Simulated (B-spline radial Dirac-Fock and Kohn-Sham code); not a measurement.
Core and valence levels of Ac

System: the Ac atom, [Rn] 5f2 6d1 (an excited configuration); nuclear rms radius 5.6697 fm (A = 227).

Input file task.json (cfg lists n, l and occupation; rrms is the nuclear radius in fm):

```json
{"items": [{
  "Z": 89,
  "q": 0,
  "cfg": [[1, 0, 2], [2, 0, 2], [2, 1, 6], [3, 0, 2], [3, 1, 6], [3, 2, 10], [4, 0, 2], [4, 1, 6], [4, 2, 10], [4, 3, 14], [5, 0, 2], [5, 1, 6], [5, 2, 10], [5, 3, 2], [6, 0, 2], [6, 1, 6], [6, 2, 1]],
  "A": 227,
  "rrms": 5.6697,
  "do": ["binding"]
}]}
```

Command: `python xray_run.py task.json out`

The computed values come from a radial B-spline solver: Dirac-Fock (average of configuration) total-energy differences with a finite nucleus, the Breit interaction including its frequency dependence, and self-energy and vacuum-polarisation corrections. Correlation and solid-state effects are left out. Energies are counted from the vacuum level.

All terms are in eV, carry their sign (relaxation lowers the binding energy) and add up to the binding energy; ⟨r⟩ is the mean radius of the orbital in the initial state.

```tsv
subshell	−ε (Koopmans)	relaxation	Breit	QED	binding energy	⟨r⟩ (bohr)
K	107520.8	-111.05	-427.70	-227.61	106754.5	0.014
L1	20014.1	-70.71	-52.15	-36.86	19854.4	0.059
L2	19249.1	-76.20	-86.23	-2.32	19084.3	0.048
L3	15995.2	-70.83	-47.28	-4.64	15872.4	0.058
M1	5074.3	-44.56	-10.18	-8.69	5010.9	0.154
M2	4728.4	-46.03	-17.23	-0.81	4664.3	0.146
M3	3977.2	-43.05	-8.79	-1.24	3924.1	0.163
M4	3426.8	-46.55	-7.58	0.60	3373.3	0.141
M5	3273.1	-45.57	-4.98	0.21	3222.8	0.146
N1	1308.0	-25.80	-2.31	-2.28	1277.6	0.337
N2	1152.8	-25.89	-3.99	-0.18	1122.8	0.337
N3	957.9	-24.28	-1.77	-0.29	931.6	0.371
N4	708.0	-24.44	-1.25	0.16	682.4	0.370
N5	671.6	-23.96	-0.64	0.07	647.0	0.381
N6	342.7	-24.50	-0.01	0.13	318.3	0.375
N7	333.6	-24.25	0.26	0.10	309.7	0.381
O1	297.6	-16.17	-0.53	-0.54	280.3	0.719
O2	236.7	-15.75	-0.85	-0.04	220.1	0.753
O3	193.1	-14.91	-0.35	-0.06	177.8	0.828
O4	100.9	-13.60	-0.19	0.02	87.12	0.945
O5	94.40	-13.33	-0.09	0.01	80.98	0.974
O6,7	1.18	-0.89	-0.04	-0.01	0.23	9.768
P1	54.50	-9.13	-0.17	-0.12	45.09	1.634
P2	35.61	-8.06	-0.20	-0.02	27.33	1.817
P3	28.17	-7.10	-0.11	-0.02	20.93	2.033
P4,5	9.01	-3.81	-0.06	-0.01	5.13	3.194
```

For the deepest level, K (1s), the Breit terms make up -0.401 % of the binding energy, QED -0.213 % and orbital relaxation -0.104 %.

Spin-orbit splittings: 2p 3211.9 eV, 3p 740.2 eV, 3d 150.5 eV, 4p 191.2 eV, 4d 35.43 eV, 4f 8.58 eV, 5p 42.30 eV, 5d 6.14 eV.
